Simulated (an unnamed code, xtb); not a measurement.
## Two structures of C2H6FInSi

We compare X, a singlet given by its coordinates, with Y, a singlet given by its coordinates. Both are isolated molecules in the gas phase, relaxed with PBE0-D3(BJ)/def2-SVP.

X (Å):

```xyz
11

C    -0.0119    1.0687   -0.0942
C     0.2183   -0.3748   -0.5455
F    -0.0300   -2.6493    1.0413
In   -1.8969   -1.4229   -0.6626
Si    1.1119   -1.5227    0.5597
H    -0.3232    1.1271    0.9629
H    -0.7999    1.5796   -0.6785
H     0.8894    1.7000   -0.1855
H     1.6132   -0.9359    1.8396
H     0.6217   -0.4253   -1.5728
H     2.1733   -2.3432   -0.0958
```

Close contacts (Å): C1–C2 1.53, C2–In4 2.36, C2–Si5 1.83, F3–Si5 1.67, In4–Si5 3.25, C1–H6 1.10, C1–H7 1.11, C1–H8 1.10, C2–H10 1.10, Si5–H9 1.49, Si5–H11 1.49.

Y (Å):

```xyz
11

C    -1.2943   -0.6437   -1.0280
C     0.2317   -0.7882   -0.9686
F    -1.2376   -2.8654   -2.7217
In    1.0495   -2.9418   -1.1912
Si   -1.9443   -1.3678   -2.6119
H    -1.5029   -0.6214   -3.8249
H    -1.7851   -1.1885   -0.1998
H    -1.6518    0.4026   -0.9402
H     0.7058   -0.1794   -1.7631
H     0.6220   -0.3870   -0.0147
H    -3.4176   -1.5912   -2.6534
```

Close contacts (Å): C1–C2 1.53, C1–Si5 1.86, C2–In4 2.31, F3–Si5 1.66, C1–H7 1.11, C1–H8 1.11, C2–H9 1.11, C2–H10 1.11, Si5–H6 1.49, Si5–H11 1.49.

Runs give these differences E(Y) − E(X): GFN2-xTB +2.9 kcal/mol; HF/STO-3G −9.3 kcal/mol (at GFN2-xTB geometries); r2SCAN-D4/def2-SVP +3.2 kcal/mol (at GFN2-xTB geometries).

Question: Estimate E(Y) − E(X) at the level CCSD(T)/def2-SVP + ΔMP2/def2-TZVPP.

Answer: Calculated at CCSD(T)/def2-SVP + ΔMP2/def2-TZVPP: E(Y) − E(X) = +4.8 kcal/mol, so structure X lies lower.

The same difference at several levels:

| level | geometry | E(Y) − E(X) (kcal/mol) | departure from the last row (kcal/mol) | job, with rough time for the two |
| --- | --- | --- | --- | --- |
| GFN2-xTB | GFN2-xTB | +2.9 | −1.9 | optimisation |
| HF/STO-3G | GFN2-xTB | −9.3 | −14.1 | single point, 1.2 s |
| r2SCAN-D4/def2-SVP | GFN2-xTB | +3.2 | −1.6 | single point, 6.3 s |
| PBE0-D3(BJ)/def2-SVP | PBE0-D3(BJ)/def2-SVP | +4.5 | −0.4 | optimisation, 86 s |
| HF/def2-SVP | PBE0-D3(BJ)/def2-SVP | +4.0 | −0.8 | part of the CCSD(T) run |
| MP2/def2-SVP | PBE0-D3(BJ)/def2-SVP | +4.7 | −0.1 | part of the CCSD(T) run |
| CCSD(T)/def2-SVP | PBE0-D3(BJ)/def2-SVP | +4.3 | −0.5 | single point |
| CCSD(T)/def2-SVP + ΔMP2/def2-TZVPP | PBE0-D3(BJ)/def2-SVP | +4.8 |  | single point, 65 s |

HF/STO-3G puts the two in the other order. The largest departure from CCSD(T)/def2-SVP + ΔMP2/def2-TZVPP is that of HF/STO-3G, 14.1 kcal/mol. The last row adds to CCSD(T) the change of the MP2 difference between the two basis sets, here +0.5 kcal/mol.

With harmonic frequencies from PBE0-D3(BJ)/def2-SVP (ideal gas, rigid rotor, one conformer each, 1000 K, 1 atm): on the last row, ΔE + ΔZPE = +4.7 kcal/mol. A mode under 50 cm⁻¹ makes harmonic enthalpies and free energies unreliable, so none is given.

The correlated steps freeze 12 core orbitals; the filled d shell of In is correlated, in a basis made for valence electrons. Atoms past krypton carry core potentials in the def2 sets, other sets are all-electron and non-relativistic, and no spin–orbit term is included. Run with the unnamed code, xtb 6.7.1; the last row on 2 threads of Arm Neoverse V1 on a shared host.
